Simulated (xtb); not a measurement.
C$_{4}$H$_{10}$O, triplet, at the geometry of the source list (a higher spin typed on purpose: for a closed-shell molecule this is an excited state), atoms displaced at random by about 0.02 Å a coordinate. Base run: GFN1-xTB in xtb.

xtb was given this input:
```
$ xtb mol.xyz --gfn 1 --uhf 2 --opt --json

# file mol.xyz
15

C      2.34505062     0.33112160    -0.07388627
C      0.85119158     0.56378245     0.04998836
O      0.19112128    -0.60127248     0.48086618
C     -1.17061635    -0.47306759     0.68513469
C     -1.97175268    -0.46451669    -0.58410411
H      2.75112131    -0.02396349     0.93965400
H      2.49238486    -0.46109127    -0.79517735
H      2.85656496     1.21845099    -0.43027333
H      0.65948555     1.39682920     0.78067967
H      0.43597469     0.87779646    -0.94579347
H     -1.38913693     0.48012121     1.26876609
H     -1.45333731    -1.32384923     1.32619398
H     -3.08007075    -0.45706392    -0.33669784
H     -1.74197284    -1.36347203    -1.16597823
H     -1.80603726     0.38673229    -1.18693025
```

The base run was repeated with changes; each row names its change, and settings that it needs were set with it.

```tsv
change	ΔE vs base (µEh)	optimiser steps
base	0.0	8
alpb = acetone	-5848	11
engine = lbfgs	0.7	-
opt level = vtight	-14.8	18
opt level = lax	4.9	7
opt level = crude	174	4
opt level = tight	-13.9	15
engine = inertial	17.6	-
alpb = acetonitrile	-5048	9
opt level = sloppy	15.2	6
```
